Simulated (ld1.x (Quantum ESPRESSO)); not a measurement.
**thallium: ultrasoft pseudisation with PBE, scalar-relativistic reference atom.**

Input for ld1.x (Quantum ESPRESSO) 7.5:

```
&input
   title='Tl', zed=81., rel=1, dft='PBE', iswitch=3,
   config='[Xe] 4f14 5d10 6s2 6p1',
   nld=3, rlderiv=2.70, eminld=-3.0, emaxld=5.0, deld=0.02
 /
 &inputp
   pseudotype=3, tm=.true., lloc=-2, rcloc=1.05,
   nlcc=.true., new_core_ps=.true., rcore=1.00,
   file_pseudopw='Tl.UPF', file_wfcaegen='ae.wfc', file_wfcncgen='nc.wfc', file_beta='beta', file_chi='chi', file_wfcusgen='us.wfc'
 /
6
6S  1  0   2.00   0.00  1.90  2.30  0.0
6S  1  0   0.00  -0.35  1.90  2.30  0.0
6P  2  1   1.00   0.00  2.20  2.50  0.0
6P  2  1   0.00   0.30  2.20  2.50  0.0
5D  3  2  10.00   0.00  0.95  1.30  0.0
5D  3  2   0.00  -0.35  0.95  1.30  0.0
 &test
   configts(1)='5d10 6s2 6p1'
 /
```

Command:

```bash
ld1.x < Tl.in > Tl.out
```

Resulting log (shortened: banner, matrices, multipoles, cross overlaps and the repeated all-electron block are left out):

```
Program LD1 v.7.5
     --------------------------- All-electron run ----------------------------

     Tl
     scalar relativistic calculation

     atomic number is 81.00
     dft =PBE   lsd =0 sic =0 latt =0  beta=0.20 tr2=1.0E-14
     Exchange-correlation= PBE
                           (   1   4   3   4   0   0   0)
     mesh =1281 r(mesh) = 100.03807 a.u. xmin = -7.00 dx = 0.01250
     1 Ry =  13.60569312 eV, c = 137.03599908

     n l     nl                  e(Ry)          e(Ha)          e(eV)
     1 0     1S 1( 2.00)     -6294.3326     -3147.1663    -85638.7575
     2 0     2S 1( 2.00)     -1120.6766      -560.3383    -15247.5817
     2 1     2P 1( 6.00)      -963.6756      -481.8378    -13111.4741
     3 0     3S 1( 2.00)      -267.4966      -133.7483     -3639.4772
     3 1     3P 1( 6.00)      -222.3208      -111.1604     -3024.8283
     4 0     4S 1( 2.00)       -59.7044       -29.8522      -812.3193
     4 1     4P 1( 6.00)       -44.9000       -22.4500      -610.8951
     3 2     3D 1(10.00)      -175.5770       -87.7885     -2388.8473
     5 0     5S 1( 2.00)        -9.6283        -4.8142      -131.0001
     5 1     5P 1( 6.00)        -5.5930        -2.7965       -76.0966
     4 2     4D 1(10.00)       -27.5636       -13.7818      -375.0225
     4 3     4F 1(14.00)        -8.3807        -4.1904      -114.0254
     5 2     5D 1(10.00)        -1.1382        -0.5691       -15.4857
     6 0     6S 1( 2.00)        -0.7016        -0.3508        -9.5458
     6 1     6P 1( 1.00)        -0.1742        -0.0871        -2.3703

     final scf error:  7.8E-15 reached in  26 iterations

     Etot =  -40491.900530 Ry,  -20245.950265 Ha, -550920.372580 eV

     Ekin =   45624.297902 Ry,   22812.148951 Ha,  620750.196201 eV
     Encl = -101000.877865 Ry,  -50500.438932 Ha,-1374186.949381 eV
     Eh   =   15641.308833 Ry,    7820.654417 Ha,  212810.848030 eV
     Exc  =    -756.629401 Ry,    -378.314700 Ha,  -10294.467431 eV

     normalization and overlap integrals

     s(1S/1S) =  1.000000  <r> =   0.0163  <r2> =    0.0004  r(max) =   0.0100
     s(2S/2S) =  1.000000  <r> =   0.0687  <r2> =    0.0056  r(max) =   0.0582
     s(2P/2P) =  1.000000  <r> =   0.0623  <r2> =    0.0048  r(max) =   0.0482
     s(3S/3S) =  1.000000  <r> =   0.1775  <r2> =    0.0361  r(max) =   0.1642
     s(3P/3P) =  1.000000  <r> =   0.1793  <r2> =    0.0373  r(max) =   0.1642
     s(4S/4S) =  1.000000  <r> =   0.3916  <r2> =    0.1730  r(max) =   0.3699
     s(4P/4P) =  1.000000  <r> =   0.4176  <r2> =    0.1981  r(max) =   0.3889
     s(3D/3D) =  1.000000  <r> =   0.1624  <r2> =    0.0309  r(max) =   0.1327
     s(5S/5S) =  1.000000  <r> =   0.8770  <r2> =    0.8622  r(max) =   0.8030
     s(5P/5P) =  1.000000  <r> =   1.0076  <r2> =    1.1466  r(max) =   0.9099
     s(4D/4D) =  1.000000  <r> =   0.4398  <r2> =    0.2233  r(max) =   0.3938
     s(4F/4F) =  1.000000  <r> =   0.4677  <r2> =    0.2629  r(max) =   0.3563
     s(5D/5D) =  1.000000  <r> =   1.3903  <r2> =    2.2762  r(max) =   1.1113
     s(6S/6S) =  1.000000  <r> =   2.4783  <r2> =    7.0215  r(max) =   2.0762
     s(6P/6P) =  1.000000  <r> =   3.8559  <r2> =   17.6756  r(max) =   2.9097

     ------------------------ End of All-electron run ------------------------

     --------------------- Generating US pseudopotential ---------------------

      Generating local potential from pseudized AE potential:
      Matching radius rcloc =   1.0500
      Enforcing V''(0)=0 (lloc=-2)

      Local pseudo, rcloc= 1.057 Estimated cut-off energy=    28.21 Ry

      Computing core charge for nlcc:

       r > 1.01 : true rho core
      Core charge pseudized with two Bessel functions
      Integrated core pseudo-charge :  18.77

      Wfc   6S  rcut= 1.879  Using Troullier-Martins method
      Wfc-us  6S rcutus= 2.295  Estimated cut-off energy=     8.77 Ry

      Wfc   6S  rcut= 1.879  Using Troullier-Martins method
      Wfc-us  6S rcutus= 2.295  Estimated cut-off energy=     9.37 Ry

      Wfc   6P  rcut= 2.183  Using Troullier-Martins method
      Wfc-us  6P rcutus= 2.473  Estimated cut-off energy=    11.86 Ry

      Wfc   6P  rcut= 2.183  Using Troullier-Martins method
      Wfc-us  6P rcutus= 2.473  Estimated cut-off energy=    12.49 Ry

      Wfc   5D  rcut= 0.957  Using Troullier-Martins method
      Wfc-us  5D rcutus= 1.291  Estimated cut-off energy=    67.97 Ry

      Wfc   5D  rcut= 0.957  Using Troullier-Martins method
      Wfc-us  5D rcutus= 1.291  Estimated cut-off energy=    69.71 Ry

     ------------------- End of pseudopotential generation -------------------

     Computing logarithmic derivative in   2.71644
     Computing logarithmic derivative in   2.71644
     Computing the partial wave expansion
     R is outside the sphere for l=    0 j= 0.00
     R is outside the sphere for l=    0 j= 0.00
     R is outside the sphere for l=    1 j= 0.00
     R is outside the sphere for l=    1 j= 0.00
     R is outside the sphere for l=    2 j= 0.00
     R is outside the sphere for l=    2 j= 0.00

     ---------------------- Testing the pseudopotential ----------------------

     Tl
     scalar relativistic calculation

     atomic number is 81.00   valence charge is 13.00
     dft =PBE   lsd =0 sic =0 latt =0  beta=0.20 tr2=1.0E-14
     mesh =1281 r(mesh) = 100.03807 xmin = -7.00 dx = 0.01250

     n l     nl             e AE (Ry)        e PS (Ry)    De AE-PS (Ry)
     3 2     5D   1(10.00)       -1.13818       -1.13819        0.00001
     1 0     6S   1( 2.00)       -0.70160       -0.70161        0.00000
     2 1     6P   1( 1.00)       -0.17421       -0.17421        0.00000

     eps = 7.1E-16  iter =  4

     Etot =  -40491.900530 Ry,  -20245.950265 Ha, -550920.372580 eV
     Etotps =  -147.075977 Ry,     -73.537988 Ha,   -2001.070607 eV

     Ekin =      72.020205 Ry,      36.010102 Ha,     979.884801 eV
     Encl =    -249.521510 Ry,    -124.760755 Ha,   -3394.913097 eV
     Ehrt =      91.132980 Ry,      45.566490 Ha,    1239.927365 eV
     Ecxc =     -64.388363 Ry,     -32.194182 Ha,    -876.048310 eV
     (Ecc =     -45.312376 Ry,     -22.656188 Ha,    -616.506278 eV)
     Epseu=       3.680712 Ry,       1.840356 Ha,      50.078633 eV

     ---------------------- End of pseudopotential test ----------------------
```

Note: ghost states, extra bound levels that the all-electron valence spectrum of the same l lacks: s at -336.2 eV, p at -332.1 eV. A true bound ghost makes a file unfit for plane-wave use.

Generation and configuration tests took about 2.2 s on one core of a shared server CPU.

Transferability test of the new file with ld1.x, input:

```
&input
   title='Tl', zed=81., rel=1, dft='PBE', iswitch=2,
   config='[Xe] 4f14 5d10 6s2 6p1'
 /
 &test
   file_pseudo='Tl.UPF', nconf=8,
   configts(1)='5d10 6s2 6p1',
   configts(2)='5d10 6s2 6p0',
   configts(3)='5d10 6s1 6p0',
   configts(4)='5d10 6s0 6p0',
   configts(5)='5d10 6s2 6p0.5',
   configts(6)='5d10 6s0 6p3',
   configts(7)='5d9 6s2 6p2',
   configts(8)='5d10 6s1 6p1'
 /
```

```bash
ld1.x < Tl.test.in > Tl.test.out
```

Pseudopotential blocks of its output, shortened (energy terms left out):

```
     ---------------------- Testing the pseudopotential ----------------------

     n l     nl             e AE (Ry)        e PS (Ry)    De AE-PS (Ry)
     3 2     5D   1(10.00)       -1.13818       -1.13819        0.00001
     1 0     6S   1( 2.00)       -0.70160       -0.70161        0.00000
     2 1     6P   1( 1.00)       -0.17421       -0.17421        0.00000

     eps = 7.1E-16  iter =  4

     Etot =  -40491.900530 Ry,  -20245.950265 Ha, -550920.372581 eV
     Etotps =  -147.075977 Ry,     -73.537988 Ha,   -2001.070607 eV

     ---------------------- End of pseudopotential test ----------------------

          ---------------------- Testing the pseudopotential ----------------------

     n l     nl             e AE (Ry)        e PS (Ry)    De AE-PS (Ry)
     3 2     5D   1(10.00)       -1.67244       -1.67069       -0.00175
     1 0     6S   1( 2.00)       -1.19866       -1.19907        0.00041
     2 1     6P   1( 0.00)       -0.60196       -0.60236        0.00040

     eps = 2.2E-15  iter =  9

     Etot =  -40491.520765 Ry,  -20245.760383 Ha, -550915.205618 eV
     Etotps =  -146.695885 Ry,     -73.347942 Ha,   -1995.899191 eV
     dEtot_ae =       0.379765 Ry
     dEtot_ps =       0.380092 Ry,   Delta E=      -0.000327 Ry

     ---------------------- End of pseudopotential test ----------------------

          ---------------------- Testing the pseudopotential ----------------------

     n l     nl             e AE (Ry)        e PS (Ry)    De AE-PS (Ry)
     3 2     5D   1(10.00)       -2.43702       -2.43331       -0.00371
     1 0     6S   1( 1.00)       -1.86485       -1.86688        0.00203
     2 1     6P   1( 0.00)       -1.17805       -1.17958        0.00153

     eps = 8.6E-16  iter =  9

     Etot =  -40489.993497 Ry,  -20244.996748 Ha, -550894.426070 eV
     Etotps =  -145.166915 Ry,     -72.583458 Ha,   -1975.096497 eV
     dEtot_ae =       1.907033 Ry
     dEtot_ps =       1.909062 Ry,   Delta E=      -0.002029 Ry

     ---------------------- End of pseudopotential test ----------------------

          ---------------------- Testing the pseudopotential ----------------------

     n l     nl             e AE (Ry)        e PS (Ry)    De AE-PS (Ry)
     3 2     5D   1(10.00)       -3.25725       -3.25170       -0.00556  !
     1 0     6S   1( 0.00)       -2.57367       -2.57816        0.00450
     2 1     6P   1( 0.00)       -1.80271       -1.80608        0.00336

     eps = 7.5E-15  iter =  7

     Etot =  -40487.778213 Ry,  -20243.889107 Ha, -550864.285603 eV
     Etotps =  -142.947645 Ry,     -71.473822 Ha,   -1944.901785 eV
     dEtot_ae =       4.122317 Ry
     dEtot_ps =       4.128332 Ry,   Delta E=      -0.006015 Ry

     ---------------------- End of pseudopotential test ----------------------

          ---------------------- Testing the pseudopotential ----------------------

     n l     nl             e AE (Ry)        e PS (Ry)    De AE-PS (Ry)
     3 2     5D   1(10.00)       -1.38862       -1.38791       -0.00071
     1 0     6S   1( 2.00)       -0.93669       -0.93681        0.00012
     2 1     6P   1( 0.50)       -0.37588       -0.37599        0.00011

     eps = 6.0E-15  iter =  7

     Etot =  -40491.764317 Ry,  -20245.882159 Ha, -550918.519309 eV
     Etotps =  -146.939676 Ry,     -73.469838 Ha,   -1999.216134 eV
     dEtot_ae =       0.136213 Ry
     dEtot_ps =       0.136301 Ry,   Delta E=      -0.000088 Ry

     ---------------------- End of pseudopotential test ----------------------

          ---------------------- Testing the pseudopotential ----------------------

     n l     nl             e AE (Ry)        e PS (Ry)    De AE-PS (Ry)
     3 2     5D   1(10.00)       -1.39431       -1.39566        0.00136
     1 0     6S   1( 0.00)       -0.87242       -0.87355        0.00112
     2 1     6P   1( 3.00)       -0.28501       -0.28505        0.00004

     eps = 4.7E-15  iter = 11

     Etot =  -40490.782601 Ry,  -20245.391300 Ha, -550905.162378 eV
     Etotps =  -145.956770 Ry,     -72.978385 Ha,   -1985.843022 eV
     dEtot_ae =       1.117929 Ry
     dEtot_ps =       1.119207 Ry,   Delta E=      -0.001278 Ry

     ---------------------- End of pseudopotential test ----------------------
```

The test run then stopped with an error in chargeps: “negative rho”.
